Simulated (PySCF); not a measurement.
Order these species by their calculated properties.

Each SMILES stands for a single optimised conformer of the isolated species (atoms past krypton carry core potentials, spin–orbit coupling is left out); the electronic structure was computed with PySCF and density fitting.

Dipoles, sizes and rotational constants follow the conformer. The torsions of the flexible species, by atom-mapped SMILES:
- `[CH3:1][C:2]([CH3:3])([CH3:4])[C@@H:5]1[CH2:6][C@H:7]1[F:8]`: C1–C2–C5–C6 39°
- `[CH3:1][C@@H:2]([SH:3])[C@@H:4]1[CH2:5][C@H:6]1[C:7]#[N:8]`: C1–C2–C4–C5 154°, H–S3–C2–C1 61°
- `[CH3:1][C:2](=[O:3])[O:4][CH2:5][C:6]([F:7])([F:8])[F:9]`: C1–C2–O4–C5 174°, C2–O4–C5–C6 -104°, O4–C5–C6–F7 -62°
- `[CH3:1][S:2][c:3]1[cH:4][cH:5][cH:6][n:7]1[CH3:8]`: C1–S2–C3–C4 1°
- `[CH3:1][CH:2]([CH3:3])[c:4]1[cH:5][s:6][cH:7][n:8]1`: C1–C2–C4–C5 -118°
- `[CH3:1][C:2]#[C:3]/[CH:4]=[CH:5]/[O:6][SiH3:7]`: C4–C5–O6–Si7 -1°
- `[CH3:1][c:2]1[c:3]([F:4])[n:5][n:6][n:7]1[CH:8]([CH3:9])[CH3:10]`: N6–N7–C8–C9 65°
- `[CH2:1]=[C:2]([F:3])[CH2:4][C@H:5]([CH3:6])[CH2:7][CH3:8]`: C1–C2–C4–C5 -118°, C2–C4–C5–C6 -169°, C4–C5–C7–C8 -172°

The conformers of `C#C[Si@H]1CCCO1` aren't listed.

Question: Rank by HOMO energy, lowest first (wB97X-D/def2-SVPD at PBE0-D3(BJ)/def2-SVP geometries).
A. `c1ccc(n1C)SC`
B. `C#C[Si@H]1CCCO1`
C. `CC(C)(C)[C@@H]1C[C@H]1F`
D. `C[C@@H](S)[C@@H]1C[C@H]1C#N`
E. `CC(=O)OCC(F)(F)F`
F. `C(/O[SiH3])=C\C#CC`
G. `c1(C(C)C)ncsc1`

Answer: E (-10.58 eV), C (-9.83 eV), B (-9.72 eV), D (-9.08 eV), G (-8.84 eV), F (-7.93 eV), A (-7.15 eV).

Give the two extremes of that set in hartree.

`CC(=O)OCC(F)(F)F`: -0.389 Eh; `CSc1cccn1C`: -0.263 Eh.

Question: Rank by smallest rotational constant, highest first (PBE0-D3(BJ)/def2-SVP).
A. `C[C@@H](S)[C@@H]1C[C@H]1C#N`
B. `CC1=C(F)N=NN1C(C)C`
C. `[SiH3]O/C=C/C#CC`
D. `CC(C)c1cscn1`
E. `[C@@H]1([C@@H](C1)C(C)(C)C)F`
F. `N#[C][Sn]([C]#N)([C]#N)[C]#N`

Answer: E (1.214 GHz), D (1.023 GHz), F (0.946 GHz), B (0.801 GHz), A (0.750 GHz), C (0.635 GHz).

By how much do the two ends of that ranking differ?

By 0.579 GHz, between `CC(C)(C)[C@@H]1C[C@H]1F` and `CC#C/C=C/O[SiH3]`.

Question: Rank by HOMO–LUMO gap, highest first (wB97X-D/def2-SVPD at PBE0-D3(BJ)/def2-SVP geometries).
A. `CC(=O)OCC(F)(F)F`
B. `CC(C)(C)[C@@H]1C[C@H]1F`
C. `Cc1c(F)nnn1C(C)C`
D. `C[C@@H](S)[C@@H]1C[C@H]1C#N`

Answer: A (12.20 eV), B (12.09 eV), D (10.77 eV), C (10.52 eV).

Question: Rank by static isotropic polarisability, highest first (wB97X-D/def2-SVPD at PBE0-D3(BJ)/def2-SVP geometries).
A. `O(C(C)=O)CC(F)(F)F`
B. `CC(C)c1cscn1`
C. `C(C)(C)([C@@H]1C[C@H]1F)C`
D. `N#[C][Sn]([C]#N)([C]#N)[C]#N`

Answer: B (94.4 au), D (88.9 au), C (82.8 au), A (58.1 au).

Question: Rank by vertical ionisation energy, highest first (ΔSCF wB97X-D/def2-SVPD at PBE0-D3(BJ)/def2-SVP geometries).
A. `Cc1c(F)nnn1C(C)C`
B. `CC(C)(C)[C@@H]1C[C@H]1F`
C. `C(F)(F)(COC(C)=O)F`
D. `C=C(F)C[C@H](C)CC`
E. `C#C[Si@H]1CCCO1`
F. `CC#C/C=C/O[SiH3]`

Answer: C (11.03 eV), B (10.03 eV), E (9.91 eV), D (9.44 eV), A (9.14 eV), F (8.08 eV).

By how much do the two ends of that ranking differ?

By 2.95 eV, between `CC(=O)OCC(F)(F)F` and `CC#C/C=C/O[SiH3]`.

Question: Rank by lowest triplet excitation (Tamm–Dancoff), lowest first (TDA wB97X-D/def2-SVPD at PBE0-D3(BJ)/def2-SVP geometries).
A. `C#C[Si@H]1CCCO1`
B. `CC1=C(F)N=NN1C(C)C`
C. `C=C(F)C[C@H](C)CC`
D. `CC(=O)OCC(F)(F)F`
E. `CC#C/C=C/O[SiH3]`
F. `N#[C][Sn]([C]#N)([C]#N)[C]#N`
G. `CC(C)(C)[C@@H]1C[C@H]1F`

Answer: E (3.44 eV), B (4.40 eV), C (4.51 eV), A (4.95 eV), D (5.55 eV), F (5.79 eV), G (7.88 eV).

Give the two extremes of that set in kJ/mol.

`CC#C/C=C/O[SiH3]`: 332 kJ/mol; `CC(C)(C)[C@@H]1C[C@H]1F`: 760 kJ/mol.

The pairwise dispersion term of wB97X-D wasn't added to the energies; at a given geometry it leaves orbitals and properties as they are.

Wall-clock times with 9 to 21 atoms in the input: PBE0-D3(BJ)/def2-SVP geometry optimisation (6 runs), 81 s to 3 min each; TDDFT wB97X-D/def2-SVPD (10 runs), 80 s to 11 min each. They ran on one thread of various AMD EPYC, Arm Neoverse and Intel Xeon processors (where recorded). This isn't a like-for-like benchmark. Some hosts were shared with other jobs, which can slow a run.
